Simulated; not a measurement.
The structure below was handed to an optimiser as a first guess. C4H6S (intended: SMILES CC1=C[C@H]1S), unrefined distance-geometry conformer 2.

```xyz
11

C      0.3833     0.2280     1.7556
C      0.2400     0.3084     0.2634
C      0.7064     0.6890    -0.9425
C     -0.5972    -0.0210    -0.9108
S     -0.5749    -1.7529    -1.4109
H      1.3648     0.6326     2.0631
H      0.2526    -0.8080     2.0733
H     -0.3963     0.8726     2.2111
H      1.5446     1.1947    -1.4262
H     -1.4777     0.6129    -1.1753
H     -1.4456    -1.9561    -2.5008
```
Charge 0, spin multiplicity 1.

Level of theory: PBE-D3(BJ)/def2-TZVP, restricted.

After 19 energy evaluations the energy has fallen by 8.40 kcal/mol and the intended bonds are there. The end point (C1): minimum.

Final geometry:
Distances (Å): C1–C2 1.470, C1–H6 1.098, C1–H7 1.102, C1–H8 1.101, C2–C3 1.302, C2–C4 1.499, C3–C4 1.497, C3–H9 1.084, C4–S5 1.831, C4–H10 1.097, S5–H11 1.354; angles (°): C2–C1–H6 111.7, C2–C1–H7 109.9, C2–C1–H8 110.6, H6–C1–H7 108.7, H6–C1–H8 109.0, H7–C1–H8 106.8, C1–C2–C3 152.9, C1–C2–C4 142.8, C3–C2–C4 64.1, C2–C3–C4 64.3, C2–C3–H9 150.9, C4–C3–H9 144.7, C2–C4–C3 51.6, C2–C4–S5 118.8, C2–C4–H10 120.0, C3–C4–S5 121.9, C3–C4–H10 120.9, S5–C4–H10 111.5, C4–S5–H11 96.5.

Another start of this set ends 25.2 kcal/mol lower at this level (C=C/C=C/S; C1). Bonds are judged by distance (1.2 times the sum of covalent radii, 1.32 for bridging hydrogen, 1.5 where pieces are held stiffly; atoms across a flat four-ring of two O, N, S or halogen bridges, and doubly bridged s-block atoms, are not joined).
